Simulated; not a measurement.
A set of 12 reactions (group exchange), with CCSD(T)/CBS values in kJ/mol:

```
                                                                       reaction      ΔE
                                            `OBCB[SiH3]` + CH₄ → `CBCBO` + SiH₄   -17.9
               `[OH][SbH][SiH2][SeH]` + `C=N` → `N=C[SiH2][SeH]` + `[OH][SbH2]`    49.8
       `N=C(Br)[SiH2]O` + `[SiH3][SiH2]Cl` → `O[SiH2][SiH]([SiH3])Cl` + `N=CBr`    13.0
                   `OBCB[SiH3]` + `O[SiH](S)Cl` → `O[Si]([SiH3])(S)Cl` + `BCBO`   -13.4
        `F[SiH2][SiH](Cl)Cl` + `C[SiH2]Cl` → `C[SiH](Cl)[SiH2]F` + `Cl[SiH2]Cl`    -0.7
                            `C=C[Te][GeH3]` + GeH₄ → `[GeH3][Te][GeH3]` + `C=C`  -101.0
`[OH][SbH][SiH2][SeH]` + `[SiH3]B1CN1` → `[SiH3]B1NC1[SeH]` + `[OH][SbH][SiH3]`   102.2
                                `CC[SiH2][GaH2]` + BH₃ → `B[SiH2]CC` + `[GaH3]`    38.0
                    `[GaH2][GeH2][TeH]` + `C=NC` → `C=NC[TeH]` + `[GaH2][GeH3]`   101.9
                  `C=CCCC(C)C` + `O=Cc1ccccc1` → `CC(C)CC(=O)c1ccccc1` + `C=CC`   -25.2
                     `O[Si](O)([SiH3])Cl` + `C=C` → `C=C[Si](O)(O)[SiH3]` + HCl   106.4
                 `S[CH2][Al]1[CH]=[CH]1` + CH₄ → `[CH3][Al]1[CH]=[CH]1` + CH₃SH     0.5
```

Gas-phase electronic energies from the program, PBE0-D4/def2-TZVP geometries. CCSD(T)/CBS is the MP2 limit (def2-TZVPP, def2-QZVPP) plus CCSD(T) − MP2 in def2-TZVPP, frozen cores. This one scheme is used for every species. DFT in def2-TZVPP. B3LYP here is the variant with VWN-RPA as its local correlation; programs differ in this. Elements past krypton have def2 core potentials. For Br, Ga, Ge, Sb, Se, Te outer-core shells are correlated without core-valence functions, which leaves a few kJ/mol of doubt a bond. Scalar relativity is left out up to krypton. Each species was taken in one conformer, which may not be the lowest. Close contacts that the SMILES don't draw, and that count in the energies: Al···S 2.69 Å in `S[CH2][Al]1[CH]=[CH]1`.

**Question.** Give the mean, mean absolute and largest difference (level minus CCSD(T)/CBS, kJ/mol) for: r2SCAN-D4, PBE0-D4, B2PLYP, r2SCAN, PBE0, B3LYP, HF/def2-TZVPP, MP2/def2-TZVPP, CCSD/def2-TZVPP, CCSD(T)/def2-TZVPP, HF/def2-QZVPP, MP2/def2-QZVPP, MP2/CBS(def2), CCSD/CBS(def2). (Best estimate.)

**Answer.** Computed: 
```csv
level,mean,mean absolute,largest
r2SCAN-D4,-0.5,2.1,-5.3
PBE0-D4,-0.7,2.9,-11.5
B2PLYP,-0.7,2.6,-6.6
r2SCAN,-0.3,2.0,-6.0
PBE0,-0.8,2.9,-10.1
B3LYP,-1.3,3.9,-9.6
HF/def2-TZVPP,-2.0,10.6,-22.2
MP2/def2-TZVPP,0.1,1.8,5.3
CCSD/def2-TZVPP,-1.5,2.9,-9.4
CCSD(T)/def2-TZVPP,-1.2,2.4,-6.2
HF/def2-QZVPP,-2.3,11.0,-23.6
MP2/def2-QZVPP,0.7,2.0,5.2
MP2/CBS(def2),1.4,3.0,5.5
CCSD/CBS(def2),-0.3,1.8,4.2
```

The largest T1 diagnostic in the set is 0.014, for `[OH][SbH][SiH3]` (customary mark 0.02).

CCSD(T)/CBS is a level of theory with its own doubt, and the functionals carry their triple-zeta basis error, so these figures describe this set and don't rank the functionals.

Wall times of runs on species here (2 to 26 atoms): PBE0-D4/def2-TZVPP single point (44 runs), 0.2 to 17 s each on 2 to 4 threads, plus one NVIDIA H100 GPU for 4 of the runs; r2SCAN-D4/def2-TZVPP single point (44 runs), 0.6 to 12 s each on 2 to 4 threads, plus one NVIDIA H100 GPU for 4 of the runs; CCSD(T)/def2-QZVPP single point (9 runs), 0.95 to 33 s each on 2 to 4 threads, plus one NVIDIA H100 GPU for one of the runs; PBE0-D4/def2-TZVP relaxation (44 runs), 0.65 to 70 s each on 2 to 4 threads, plus one NVIDIA H100 GPU for 4 of the runs; CCSD(T)/def2-TZVPP single point (44 runs), 0.25 s to 5.4 min each on 2 to 4 threads, plus one NVIDIA H100 GPU for 4 of the runs; PBE0-D4/def2-TZVP vibrational analysis (36 runs), 1.5 s to 3.8 min each on 2 to 4 threads. They ran on various AMD EPYC, Arm Neoverse and Intel Xeon processors (where recorded). Some hosts and some GPUs were shared with other jobs. The program was a development build.
